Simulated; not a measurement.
A set of 12 reactions (isomerisation), with CCSD(T)/CBS values in kJ/mol:

| reaction | ΔE |
| --- | --- |
| `C=CCB(C)F` → `BC/C(C)=C\F` | 266.4 |
| `CC1(O)[SiH2][SiH2]1` → `O[SiH2]/C=C/[SiH3]` | -230.7 |
| `CC1=C(C)CCC1` → `CCC1C=CCC1` | 21.2 |
| `CC1(O)[SiH2][SiH2]1` → `C=CO[SiH2][SiH3]` | -154.5 |
| `C=NC(O)O` → `NCOC=O` | -65.9 |
| `C=NC(O)O` → `NC(=O)CO` | -96.5 |
| `Cc1cccc(N)c1` → `Cc1cccc(C)n1` | 9.2 |
| `C=CCB(C)F` → `C[C@@H](F)[C@@H]1BC1` | 305.1 |
| `C[NH][SnH2][OH]` → `C[O][SnH2][NH2]` | 16.0 |
| `CCC(C)OC(C)(C)C` → `CCCCCCCCO` | 8.3 |
| `CC1CCCC1` → `C/C=C\CCC` | 63.1 |
| `CCB(C)O` → `CBCOC` | 275.2 |

Isolated molecules relaxed with PBE0-D4/def2-TZVP; ΔE leaves out vibrations. CCSD(T)/CBS adds triple-zeta CCSD(T) − MP2 to the extrapolated MP2 energy (def2 sets, frozen cores). Double bonds are as drawn, so ΔE can hold a change between cis and trans. Functionals use def2-TZVPP. B3LYP here is the variant with VWN-RPA as its local correlation; programs differ in this. Elements past krypton have def2 core potentials. For Sn outer-core shells are correlated without core-valence functions, which leaves a few kJ/mol of doubt a bond. Each species was taken in one conformer, which may not be the lowest.

Task: Give the mean, mean absolute and largest difference (level minus CCSD(T)/CBS, kJ/mol) for: r2SCAN-D4, PBE0-D4, B3LYP-D4, ωB97M-V, B2PLYP, r2SCAN, PBE0, B3LYP, HF/def2-TZVPP, CCSD(T)/def2-TZVPP, HF/def2-QZVPP, MP2/def2-QZVPP, HF/CBS(def2), MP2/CBS(def2). (Estimate.)

Result: Computed: 
| level | mean | mean absolute | largest |
| --- | --- | --- | --- |
| r2SCAN-D4 | -1.1 | 8.7 | 20.8 |
| PBE0-D4 | 0.6 | 12.1 | 35.8 |
| B3LYP-D4 | -4.6 | 6.8 | -15.2 |
| ωB97M-V | -1.7 | 4.8 | -10.3 |
| B2PLYP | -4.8 | 6.5 | -13.6 |
| r2SCAN | -1.5 | 8.4 | 20.3 |
| PBE0 | -0.8 | 12.1 | 33.1 |
| B3LYP | -7.3 | 9.3 | -19.7 |
| HF/def2-TZVPP | -14.1 | 19.8 | -60.8 |
| CCSD(T)/def2-TZVPP | -0.4 | 2.0 | -4.3 |
| HF/def2-QZVPP | -14.5 | 20.1 | -62.6 |
| MP2/def2-QZVPP | 1.0 | 4.4 | 8.7 |
| HF/CBS(def2) | -14.5 | 20.2 | -62.8 |
| MP2/CBS(def2) | 1.3 | 4.7 | 9.1 |

The largest T1 diagnostic in the set is 0.015, for `NCOC=O` (customary mark 0.02).

CCSD(T)/CBS is a level of theory with its own doubt, and the functionals carry their triple-zeta basis error, so these figures describe this set and don't rank the functionals.

Wall-clock times of runs on species here (10 to 27 atoms): PBE0-D4/def2-TZVPP single point (21 runs), 1.5 to 22 s each on 2 to 5 threads, plus one NVIDIA H100 GPU for 8 of the runs; B97M-V/def2-TZVPP single point (16 runs), 2.9 to 27 s each on 2 to 5 threads, plus one NVIDIA H100 GPU for 8 of the runs; MP2/def2-QZVPP single point (21 runs), 5.5 to 41 s each on 2 to 5 threads, plus one NVIDIA H100 GPU for 8 of the runs; PBE0-D4/def2-TZVP vibrational analysis (8 runs), 68 s to 3.8 min each on 4 threads. They ran on various AMD EPYC, Arm Neoverse and Intel Xeon processors (where recorded). Some hosts and some GPUs were shared, and the program was a development build.
